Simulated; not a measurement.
All-electron atom: Sg X in [Rn] 5f11. Method: Dirac Kohn-Sham, PBE, spin-unpolarised, spherical densities, finite nucleus; open shells fill j = l - 1/2 first; Fermi nuclear charge, rms radius 5.97 fm (estimated from 0.836 A^(1/3) + 0.57 fm); computed with a radial shooting solver on a logarithmic mesh with Libxc functionals.

Spin-orbit splittings of the eigenvalues, e(l+1/2) - e(l-1/2), with zeta = 2 splitting/(2l+1) and mean radii in bohr:

shell  occ.  splitting (eV)  zeta (eV)  <r> j=l-1/2  <r> j=l+1/2
2p        6            7970       5314      0.03523      0.04757
3p        6            1903       1268       0.1093       0.1313
3d       10           346.8      138.7       0.1122       0.1184
4p        6           530.1      353.4       0.2488       0.2897
4d       10           90.38      36.15       0.2819       0.2932
4f       14           25.95      7.416       0.2736       0.2789
5p        6           145.6      97.09       0.5166       0.5985
5d       10           21.51      8.604       0.6401       0.6655
5f       11           4.202      1.201       0.7952       0.8114
6p        6           31.83      21.22        1.102        1.278
6d        0           3.849      1.540        1.498        1.550

The calculation behind this took 0.26 s of wall time on one thread (processor not recorded).
